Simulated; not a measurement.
Reactions of C2H7GeN (`C[CH2][Ge][NH2]`).

Gas-phase electronic energies from the program, PBE0-D4/def2-TZVP geometries. CBS: MP2 limit from def2 TZ/QZ plus the TZ coupled-cluster correction, frozen cores. This one scheme is used for every species, atoms too. No spin–orbit coupling; open shells (•) take unrestricted orbitals. Spin–orbit coupling would lower the free atoms: a little for C; clearly for Ge. def2 core potentials past Kr. For Ga, Ge, Sn outer-core shells are correlated without core-valence functions, so the limit isn't a true one: a few kJ/mol of doubt a bond, and 10 to 20 or more in all where bonds break to atoms. Scalar relativity is left out up to krypton. One conformer a species, not always the lowest.

(1) Order these by ΔE at CCSD(T)/CBS, lowest first. (An estimate is asked.)
A. `C[CH2][Ge][NH2]` → 2 C• + Ge• + 7 H• + N•
B. `C[CH2][Ge][NH2]` + `[OH][GaH2]` → `C[O][GaH2]` + `[CH3][Ge][NH2]`
C. `C[CH2][Ge][NH2]` + H–F → `C[CH2][Ge][F]` + NH₃
D. `C[CH2][Ge][NH2]` → `C[N](C)[GeH]`
E. `C[CH2][Ge][NH2]` + H₂S → `[NH2][Ge][SH]` + `CC`
F. `C[CH2][Ge][NH2]` → `C[C](=N)[GeH3]`
G. `C[CH2][Ge][NH2]` → `C/N=[CH]\[GeH3]`
H. `C[CH2][Ge][NH2]` + `C[CH2][Sn][Cl]` → `[NH2][Ge][Cl]` + `C[CH2][Sn][CH2]C`

Largest T1 diagnostic: 0.016, for `C[N](C)[GeH]`.

## Answers

(1) E (-119.5 kJ/mol), C (-34.2 kJ/mol), H (+27.3 kJ/mol), B (+49.4 kJ/mol), D (+79.4 kJ/mol), F (+102.8 kJ/mol), G (+147.1 kJ/mol), A (+3946.8 kJ/mol).

Wall times of runs on species here (2 to 15 atoms): PBE0-D4/def2-TZVP relaxation (16 runs), 0.6 to 67 s each on 2 to 4 threads, plus one NVIDIA H100 GPU for one of the runs; PBE0-D4/def2-TZVP vibrational analysis (13 runs), 1.2 s to 2.7 min each on 2 to 4 threads. They ran on various AMD EPYC, Arm Neoverse and Intel Xeon processors (where recorded). Some hosts and some GPUs were shared, and the program was a development build.
